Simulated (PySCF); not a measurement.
## How methods differ on the excitation energy of Ac⁺

Ac⁺ [Rn] 7s2 (1S) → Ac⁺ [Rn] 6d1 7s1 (3D), as a difference of total energies. All numbers are calculated (PySCF 2.14, scalar relativity by spin-free X2C-1e, in ANO-RCC-VTZP). Correlated levels: valence: [Xe] 4f14 5d10 frozen. The calculations carry no spin-orbit coupling.

```csv
method,excitation energy (eV),error (eV)
UHF,0.289,-0.476
MP2 (valence),0.741,-0.024
SCS-MP2 (valence),0.841,+0.076
CCSD (valence),0.647,-0.118
CCSD(T) (valence),0.720,-0.045
```

Reference: 0.765 eV (measured; NIST levels, between the centres of gravity of the two terms).

Errors of the correlated levels include the incompleteness of this basis and the frozen core.
